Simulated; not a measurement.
Reactions of C$_{2}$H$_{5}$FSSe (`CSC(F)[SeH]`).

Calculated with an electronic-structure code (gas phase, PBE0-D4/def2-TZVP geometries, no zero-point term in ΔE). CCSD(T)/CBS adds triple-zeta CCSD(T) − MP2 to the extrapolated MP2 energy (def2 sets, frozen cores). This one scheme is used for every species, atoms too. For atomizations the MP2-based limit and the directly extrapolated one differ by several kJ/mol either way, and by 10 to 25 for some Ge, Se and Sn compounds, so smaller differences from it don't rank the levels. DFT in def2-TZVPP. Open shells (•) are unrestricted, without spin–orbit coupling. Spin–orbit coupling would lower the free atoms: a little for C, F, S; clearly for Se. For Br, Se, Ti outer-core shells are correlated without core-valence functions, so the limit isn't a true one: a few kJ/mol of doubt a bond, and 10 to 20 or more in all where bonds break to atoms. Scalar relativity is left out up to krypton. One conformer a species, not always the lowest.

| reaction | MP2/CBS(def2) (eV) | PBE0-D4 (eV) | B2PLYP (eV) | CCSD(T)/CBS(def2) (eV) |
| --- | --- | --- | --- | --- |
| `CSC(F)[SeH]` → 2 C• + F• + 5 H• + S• + Se• | 35.98 | 35.48 | 34.72 | 35.32 |
| `CSC(F)[SeH]` + `OCF` → `OC(F)[SeH]` + `CSCF` | -0.06 | -0.14 | -0.14 | -0.09 |
| `CSC(F)[SeH]` + H₂ → `CSC[SeH]` + H–F | -1.28 | -1.15 | -1.15 | -1.22 |
| `CSC(F)[SeH]` + `N=C[SiH3]` → `N=C([SiH3])[SeH]` + `CSCF` | -0.45 | -0.48 | -0.47 | -0.41 |
| `CSC(F)[SeH]` + NH₃ → `CSC(N)F` + H₂Se | -0.12 | -0.25 | -0.25 | -0.18 |
| `CSC(F)[SeH]` + H₂S → `FC(S)[SeH]` + CH₃SH | 0.13 | 0.11 | 0.08 | 0.12 |
| `CSC(F)[SeH]` + `[NH2][Ti]([OH])([OH])[OH]` → `[OH][Ti]([OH])([OH])[SeH]` + `CSC(N)F` | -0.66 | -0.72 | -0.71 | -0.62 |
| `CSC(F)[SeH]` + H₂Se → `[SeH][SeH]` + `CSCF` | -0.52 | -0.62 | -0.63 | -0.54 |
| `CSC(F)[SeH]` + `CC1CO1` → `[SeH]C1CO1` + `CSC(C)F` | -0.04 | -0.05 | -0.07 | -0.05 |
| `CSC(F)[SeH]` + `C=C(O)Br` → `C=C(Br)OC` + `FC(S)[SeH]` | 0.45 | 0.41 | 0.35 | 0.39 |

Largest T1 diagnostic: 0.024, for `[NH2][Ti]([OH])([OH])[OH]`.

Wall times of runs on species here (2 to 12 atoms): PBE0-D4/def2-TZVPP single point (23 runs), 0.05 to 12 s each; PBE0-D4/def2-TZVP relaxation (23 runs), 0.15 s to 2 min each; PBE0-D4/def2-TZVP vibrational analysis (18 runs), 0.15 s to 5.5 min each; CCSD(T)/def2-TZVPP single point (22 runs), 0.1 s to 5.4 min each. They ran on 2 to 4 threads of various AMD EPYC, Arm Neoverse and Intel Xeon processors (where recorded). Some hosts were shared, and the program was a development build.
